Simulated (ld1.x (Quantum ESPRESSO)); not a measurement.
platinum: RRKJ pseudisation with PBE, scalar-relativistic reference atom.

ld1.x (Quantum ESPRESSO) 7.5 input, shortened:

```
&input
   title='Pt', zed=78., rel=1, dft='PBE', iswitch=3,
   config='[Xe] 4f14 5d9 6s0 6p1'
 /
 &inputp
   pseudotype=2, tm=.false., lloc=0,
   nlcc=.true., rcore=0.55
 /
4
6P  2  1   1.00   0.00  3.15  3.15  0.0
5D  3  2   9.00   0.00  2.20  2.20  0.0
4F  4  3  14.00   0.00  0.95  0.95  0.0
6S  1  0   0.00   0.00  2.60  2.60  0.0
 &test
   configts(1)='4f14 5d9 6s0 6p1'
 /
```

All-electron outer shells of the reference configuration (PBE, scalar-relativistic, ld1.x):

```csv
shell,level (eV),outermost node (bohr),outermost maximum (bohr)
5s,-103.87,0.49,0.87
4f,-72.10,–,0.38
5p,-58.09,0.53,0.98
5d,-8.11,0.57,1.26
6s,-7.13,1.14,2.35
6p,-1.84,1.36,3.47
```

(1) Does this generation succeed?

## Answers

(1) No. ld1.x (Quantum ESPRESSO) 7.5 stopped with "compute_phi: phi has nodes before r_c": the RRKJ expansion in Bessel functions gave a pseudo-wave with a node inside its radius. Before that it printed "This function has    1 nodes for 0 < r <    3.137".

Cost: the calculation behind this lasted 0.18 s of wall time on one thread (processor not recorded).
